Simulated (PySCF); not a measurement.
In(Cl)2(OH)(OH2) (Cl2H3InO2), SMILES O.[OH][In]([Cl])[Cl] (of its parts, which are bonded in the computed structure), neutral, multiplicity 1.

The structure is a stationary point at PBE0-D3(BJ)/def2-SVP. The def2 effective core potentials stand for the cores of In; spin–orbit coupling is left out. Other conformers were not sampled.

Level of theory: TDA-PBE/def2-SVPD (PySCF).

Vertical excitations. 

Computed lowest excited states:
```tsv
state	energy (eV)	λ (nm)	f	main pairs
S1	4.44	279	0.005	HOMO→LUMO 96 %
S2	4.65	267	0.016	HOMO−1→LUMO 59 %, HOMO−3→LUMO 33 %
S3	4.67	265	0.014	HOMO−3→LUMO 62 %, HOMO−1→LUMO 35 %
S4	4.74	261	0.046	HOMO−2→LUMO 82 %
S5	4.89	253	0.039	HOMO−4→LUMO 92 %
S6	5.76	215	0.078	HOMO−5→LUMO 80 %
S7	6.28	197	0.031	HOMO→LUMO+1 48 %, HOMO−6→LUMO 25 %, HOMO−3→LUMO+1 18 %
S8	6.29	197	0.035	HOMO−6→LUMO 30 %, HOMO→LUMO+1 29 %, HOMO−3→LUMO+1 14 %, HOMO−1→LUMO+1 11 %
S9	6.39	194	0.001	HOMO−1→LUMO+1 64 %, HOMO−2→LUMO+1 33 %
S10	6.48	191	0.008	HOMO−2→LUMO+1 38 %, HOMO−7→LUMO 23 %, HOMO−1→LUMO+1 15 %, HOMO−4→LUMO+1 12 %
T1	4.13	300	0	HOMO→LUMO 99 %
T2	4.29	289	0	HOMO−2→LUMO 75 %, HOMO−1→LUMO 23 %
T3	4.31	288	0	HOMO−1→LUMO 76 %, HOMO−2→LUMO 23 %
T4	4.39	283	0	HOMO−3→LUMO 99 %
```
Triplets are in the Tamm–Dancoff approximation.
